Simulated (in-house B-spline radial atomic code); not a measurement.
Inner levels of plutonium as electrons are removed. A shift is the extra binding of the orbital against the neutral atom ([Rn] 5f6 7s2). Computed with an all-electron radial atomic-structure program (B-spline basis): non-relativistic Hartree-Fock, average of the configuration, point nuclei.

This level leaves out relativity, spin-orbit splitting included, which matters for heavy ions.

```csv
ion,configuration,shift of 3s (eV),shift of 4p (eV),shift of 2s (eV),radius of 3s (bohr),radius of 4p (bohr),radius of 2s (bohr),Σ<r²> (bohr²)
Pu20+,[Xe] 4f14 5d6,432.67,422.88,436.96,0.16689,0.35173,0.067232,13.274
Pu21+,[Xe] 4f14 5d5,469.2,457.8,474.73,0.16687,0.35149,0.067231,12.488
Pu22+,[Xe] 4f14 5d4,?,?,?,?,?,?,?
Pu23+,[Xe] 4f14 5d3,544.3,529.35,552.52,0.16684,0.35098,0.067228,10.995
Pu24+,[Xe] 4f14 5d2,582.84,565.97,592.53,0.16682,0.3507,0.067227,10.285
Pu25+,[Xe] 4f14 5d1,?,?,?,?,?,?,?
Pu26+,[Xe] 4f14,661.88,640.85,674.77,0.16677,0.3501,0.067223,8.9344
Pu27+,[Kr] 4d10 4f14 5s2 5p5,?,?,?,?,?,?,?
Pu28+,[Kr] 4d10 4f14 5s2 5p4,745.5,719.37,761.93,0.16673,0.34992,0.067219,7.7574
Pu29+,[Kr] 4d10 4f14 5s2 5p3,788.1,759.28,806.41,0.16671,0.34961,0.067216,7.1905
```

Task: Fill in the row of Pu22+.

Result: shift of 3s (eV): 506.42; shift of 4p (eV): 493.29; shift of 2s (eV): 513.25; radius of 3s (bohr): 0.16686; radius of 4p (bohr): 0.35124; radius of 2s (bohr): 0.06723; Σ<r²> (bohr²): 11.728.

Task: Fill in the row of Pu25+.

Result: shift of 3s (eV): 622.04; shift of 4p (eV): 603.14; shift of 2s (eV): 633.29; radius of 3s (bohr): 0.16679; radius of 4p (bohr): 0.35041; radius of 2s (bohr): 0.067225; Σ<r²> (bohr²): 9.599.

Task: Fill in the row of Pu27+.

Result: shift of 3s (eV): 703.43; shift of 4p (eV): 679.89; shift of 2s (eV): 718.05; radius of 3s (bohr): 0.16675; radius of 4p (bohr): 0.35022; radius of 2s (bohr): 0.067221; Σ<r²> (bohr²): 8.3384.

Timing: 11 timed runs behind this took 0.07 to 0.13 s of wall time each (median 0.1 s), on one thread (processor not recorded).
